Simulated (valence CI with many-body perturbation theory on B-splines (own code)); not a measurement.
**Sensitivity of CI+MBPT for Fr XLVIII**

Calculated by configuration interaction combined with many-body perturbation theory (CI+MBPT): four valence electrons over a frozen Dirac-Fock core [Kr], a basis of 6 s, 6 p, 5 d, 5 f, 1 g functions for each j, with the one-electron correlation potential Σ1, the two-electron term Σ2, the three-electron term Σ3, Breit, model QED; selected CI, second order for the rest, scaled by the run's own slope (own B-spline code, finite nucleus).

No measured spectrum was set against this ion. As an estimate, large intervals hold to a few tenths of a per cent, small ones and those within an open d or f shell to about a per cent. Only levels of the ground parity were solved; by the run's estimate the other parity begins above the list, which can be wrong where configurations are misplaced.

The reference run has the lowest level (4d3/2^4) J=0 and an ionisation energy of 2565.47 eV. Its largest variational space holds 9033 state functions.

Levels are named by their leading jj configuration (3d3/2^4 stands for four electrons in 3d with j = 3/2), which in mixed levels can hold well under half, so a name can repeat and another be missing. Letters in brackets count levels of one name in rising energy.

Changed runs:
A. Breit term on → off; QED terms on → off
B. highest l with Σ1, explicit Σ2 and valence Breit (higher l get mean screening factors) 3 → 0
C. size limit of the variational space 10000 → 1500; lowest core n in screening and Σ2 2 → 3
D. scale of Σ1 1 → 0 (bad on purpose)

Excitation energies of the reference run in cm⁻¹, and shifts in cm⁻¹:

| Level | Reference | A | B | C | D |
| --- | --- | --- | --- | --- | --- |
| (4d3/2^3 4d5/2) J=1 | 312584 | +5469 | -1325 | +6.6 | -1156 |
| (4d3/2^3 4d5/2) J=4 | 363504 | +7495 | +3923 | -26 | -1168 |
| (4d3/2^3 4d5/2) J=2 | 374080 | +6430 | +1785 | -48 | -1188 |
| (4d3/2^3 4d5/2) J=3 | 386364 | +6565 | +3119 | -38 | -1186 |
| (4d3/2^2 4d5/2^2) J=0 [a] | 660657 | +10559 | -3531 | +16 | -2306 |
| (4d3/2^2 4d5/2^2) J=2 [a] | 660734 | +10948 | -1617 | -17 | -2282 |
| (4d3/2^2 4d5/2^2) J=4 [a] | 674971 | +12602 | +1285 | -7.5 | -2320 |
| (4d3/2^2 4d5/2^2) J=3 [a] | 679858 | +11788 | +589 | -22 | -2320 |
| (4d3/2^2 4d5/2^2) J=5 | 697962 | +13575 | +4586 | +13 | -2320 |
| (4d3/2^2 4d5/2^2) J=6 | 712600 | +14919 | +7287 | +41 | -2330 |
| (4d3/2^2 4d5/2^2) J=1 | 715184 | +11366 | +91 | -18 | -2328 |
| (4d3/2^2 4d5/2^2) J=3 [b] | 727198 | +12246 | +2903 | -41 | -2313 |
| Ionisation energy (eV) | 2565.47 | +1.98 | +2.47 | +0.0072 | -2.99 |

Cost: 5 timed runs behind this needed 18 to 36 s of wall time each (median 35 s), on one thread of Arm Neoverse V2. The hosts were shared, so the times are rough.
